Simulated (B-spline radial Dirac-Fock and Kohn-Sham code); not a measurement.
**No 6p3/2: cross section and angular parameters**

System: neutral nobelium, configuration [Rn] 5f14 7s2; threshold 25.73 eV (orbital energy of the model). Calculated with a B-spline atomic structure program, using Dirac-Hartree-Slater photoionisation with a Latter tail; cross sections with all multipoles, angular parameters from the dipole term and its interference with E2.

For linearly polarised light dσ/dΩ = σ/(4π) [1 + β P₂(cos θ) + (δ + γ cos²θ) sin θ cos φ], with θ from the polarisation vector and φ the angle between the beam and the projection of the electron momentum on the plane normal to the polarisation.

```tsv
hν (eV)	σ (kb)	β	γ	δ
55.9	1740	1.943	0.130	-0.003
60	1380	1.889	0.169	-0.006
74.2	704	1.589	0.277	-0.017
80	563	1.438	0.307	-0.020
100	309	0.889	0.339	-0.028
120	203	0.405	0.290	-0.025
185	94.4	-0.316	0.043	0.008
200	84.3	-0.353	0.005	0.015
310	48.3	-0.209	-0.070	0.046
407	34.9	0.034	-0.009	0.052
494	27.6	0.225	0.065	0.051
813	14.5	0.683	0.270	0.032
978	11.3	0.831	0.324	0.023
1220	8.21	0.990	0.360	0.012
1253.6	?	?	?	?
1640	5.25	1.174	0.349	-0.001
1810	4.49	1.229	0.332	-0.004
2020	3.76	1.285	0.304	-0.007
3460	1.50	1.513	0.096	-0.009
4280	1.02	1.582	0.016	-0.005
5414.7	0.655	1.646	-0.041	0.003
6000	0.537	1.670	-0.050	0.006
8120	0.292	1.728	0.002	0.019
8340	0.276	1.732	0.013	0.020
9251.7	0.222	1.747	0.067	0.025
10100	0.184	1.758	0.125	0.028
11200	0.147	1.770	0.211	0.032
12000	0.126	1.776	0.278	0.035
12400	0.117	1.778	0.313	0.036
14000	0.0892	1.786	0.458	0.041
```

Q: Give the values at Mg Kα (1253.6 eV).

A: σ = 7.88 kb, β = 1.008, γ = 0.362, δ = 0.010.
